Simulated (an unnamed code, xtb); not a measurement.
Isomers of C4H6F2O in order of energy

9 gas-phase structures of C4H6F2O, from a drawn sample of its isomers (lower ones may exist). Each was relaxed with GFN2-xTB; where two conformers were screened, the lower at r2SCAN-D4/def2-SVP is listed:

A. `F[C@@H]1CC[C@H](F)O1`, a singlet
B. `F[C@@H]1COC[C@@H]1F`, a singlet
C. `FC1(F)CCOC1`, a singlet
D. `F[C@@H]1CC[C@@H](F)O1`, a singlet
E. `FC1(F)CCCO1`, a singlet
F. `F[C@@H]1COC[C@H]1F`, a singlet
G. `F[C@@H]1CO[C@@H](F)C1`, a singlet
H. `F[C@@H]1CO[C@H](F)C1`, a singlet
I. `F[C@@H]1CCO[C@@H]1F`, a singlet

Q: Which do you expect lowest at r2SCAN-D4/def2-SVP, and how would the others follow?

A: Calculated order at r2SCAN-D4/def2-SVP: E (0.000), D (0.153), A (0.248), G (0.628), C (0.637), H (0.676), I (0.697), F (1.169), B (1.266) eV. Less than 1 kcal/mol parts G and C; C and H; H and I, so the order within those pairs means little.

Energies above the lowest of each column, in eV; the last columns are at PBE0-D3(BJ)/def2-SVP geometries and were run for some of them only (a dash: not run or not comparable):

```
structure  GFN2-xTB  HF/STO-3G  r2SCAN-D4/def2-SVP  PBE0-D3(BJ)/def2-SVP  CCSD(T)/def2-SVP + ΔMP2/def2-TZVPP
        E     0.000      0.000               0.000                 0.000                               0.000
        D     0.085      0.307               0.153                 0.168                               0.070
        A     0.140      0.249               0.248                 0.243                               0.150
        G     0.318      0.558               0.628                 0.616                               0.467
        C     0.423      0.398               0.637                 0.635                               0.564
        H     0.356      0.552               0.676                 0.618                               0.494
        I     0.513      0.667               0.697                     –                                   –
        F     0.718      0.908               1.169                     –                                   –
        B     0.817      0.895               1.266                     –                                   –
```

Every level run on E puts it lowest or level with the lowest. CCSD(T)/def2-SVP + ΔMP2/def2-TZVPP orders those it was run on as E (0.000), D (0.070), A (0.150), G (0.467), H (0.494), C (0.564) eV. Less than 1 kcal/mol parts G and H, so the order within that pair means little. Some further structures that were screened fall inside this span and aren't listed. Flexible structures stand in one conformer each, not always the lowest. Frequencies (GFN2-xTB) were run for A, C, D, E, G, H alone. The ΔMP2 step shifts differences by up to 0.160 eV, which makes them less sure. ΔMP2 is the change of the MP2 energy from the smaller to the larger basis.

Over these structures GFN2-xTB departs from r2SCAN-D4/def2-SVP by 0.132 eV on average once a common shift is removed. The r2SCAN-D4/def2-SVP energy: about 1.4 s on a shared host (unnamed code).

Hardware used for the timed runs behind this: 2 threads of Intel Xeon 6975P-C (Granite Rapids). The machines were shared with other jobs. The unnamed code was a development build.
